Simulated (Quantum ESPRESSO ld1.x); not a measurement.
All-electron atom: the polonium ion Po17+ in [Kr] 4d10 4f14 5s2 5p5 (the NIST ground configuration). All-electron calculation, Dirac Kohn-Sham, BLYP, spin-unpolarised, spherical densities, point nucleus; open shells are shared between the two j in proportion to 2j + 1. Program: ld1.x of Quantum ESPRESSO 7.5. Some entries of the table are withheld. Estimate them.

orbital,occ.,eigenvalue (eV),<r> (bohr),r(max) (bohr)
1s1/2,2,-93491.4,0.01553,0.0094
2s1/2,2,-17158.3,0.06463,0.055
2p1/2,2,-16505.7,0.05290,0.041
2p3/2,4,-14047.5,0.06207,0.048
3s1/2,2,-4434.34,0.1680,0.157
3p1/2,2,-4139.90,0.1586,0.146
3p3/2,4,-3586.94,0.1753,0.162
3d3/2,4,-3107.63,0.1520,(1)
3d5/2,6,-2990.77,0.1570,(2)
4s1/2,2,-1300.39,0.3689,(3)
4p1/2,2,-1171.67,0.3692,0.345
4p3/2,4,-1033.49,0.4035,0.377
4d3/2,4,-824.698,0.4049,0.368
4d5/2,6,-798.742,0.4156,0.377
4f5/2,6,(4),0.4164,0.329
4f7/2,8,(5),0.4218,0.335
5s1/2,2,-500.660,0.7645,0.733
5p1/2,1.66667,(6),0.7944,0.757
5p3/2,3.33333,(7),0.8543,0.820

Answer. 
(1) 3d3/2 r(max) (bohr): 0.125
(2) 3d5/2 r(max) (bohr): 0.129
(3) 4s1/2 r(max) (bohr): 0.348
(4) 4f5/2 eigenvalue (eV): -526.492
(5) 4f7/2 eigenvalue (eV): -520.280
(6) 5p1/2 eigenvalue (eV): -451.746
(7) 5p3/2 eigenvalue (eV): -417.652

The run behind this took 1.4 s on one thread (processor not recorded).
